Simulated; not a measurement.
## Abstraction of Cl: SiH(CH3)Cl2 + MgCl → SiH(CH3)Cl + MgCl2

Species: SiH(CH3)Cl2 (methyldichlorosilane), singlet; MgCl, doublet; SiH(CH3)Cl, doublet; MgCl2 `[Cl][Mg][Cl]`, singlet. A radical takes Cl: the energy is the difference in strength between the Si–Cl bond broken and the Mg–Cl bond made.

Shapes, held fixed at every level: PBE0-D4/def2-TZVP. Programs: an electronic-structure code. The zero-point and thermal change to 298 K, harmonic and unscaled (PBE0-D4/def2-TZVP), is -2.7 kJ/mol.

```tsv
level	kind	ΔH(298 K) (kJ/mol)	less CCSD(T)/def2-TZVPP
MP2/def2-SVP	perturbation theory	+5.4	-11.0
MP2/def2-TZVPP	perturbation theory	+25.6	+9.2
SPW92/def2-TZVPP	LDA	+31.8	+15.4
r2SCAN0-D4/def2-TZVPP	global hybrid	+9.8	-6.6
wB97M-V/def2-TZVPP	range-separated hybrid	+14.2	-2.2
B2PLYP/def2-TZVPP	double hybrid	+10.2	-6.2
CCSD/def2-TZVPP	coupled cluster or CI	+13.6	-2.8
CCSD(T)/def2-TZVPP	coupled cluster or CI	+16.4	0.0
```

The highest level, CCSD(T)/def2-TZVPP, gives ΔH(298 K) = +16.4 kJ/mol; the levels span +5.4 to +31.8. The column of differences is taken from that level and isn't an error. No measured value is set beside it here. Open shells run unrestricted. Outer-core shells of Mg are correlated, in sets that cover them unevenly.

Timing: 28 timed runs behind this (inputs of 2 to 8 atoms) took 0.3 s to 1.9 min of wall time each (median 3 s), on 2 threads of AMD EPYC 7R13 (where recorded), plus one NVIDIA H100 GPU for one of the runs. Some hosts and some GPUs were shared, and the program was a development build.
